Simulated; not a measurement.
Results of a calculation; reference values are marked as such.
Am15+, configuration [Hg]. Code: a radial shooting solver on a logarithmic mesh with Libxc functionals. Model: scalar-relativistic Kohn-Sham, SCAN, spin-polarised, spherical densities, finite nucleus; meta-GGA in the generalised Kohn-Sham scheme; Fermi nuclear charge, rms radius 5.9048 fm.

Normalised radial functions P(r) = r R(r), r in bohr:

r              5d
0.002183   0.0003
0.002911   0.0006
0.003852   0.0012
0.005138   0.0025
0.006798   0.0051
0.009067   0.0106
0.012      0.0212
0.016      0.0423
0.02117    0.0799
0.02801    0.1438
0.03736    0.2453
0.04943    0.3748
0.06593    0.5031
0.08724    0.5385
0.1164     0.3648
0.154     -0.0551
0.2053    -0.5719
0.2717    -0.7618
0.3624    -0.3138
0.4794     0.5666
0.6395     1.2601
0.8461     1.2496
1.119      0.7465
1.493      0.2565
1.976      0.0478
2.635      0.0035
3.486      0.0001

5d: eigenvalue -372.72 eV, 2 radial nodes at r = 0.149, 0.403 bohr, <r> = 0.781 bohr, 90 % of the charge inside 1.12 bohr.

Empty levels of this run are not shown, since the potential may be unsettled where no density lies.

The run behind this took 0.26 s (wall time) on one thread (processor not recorded).
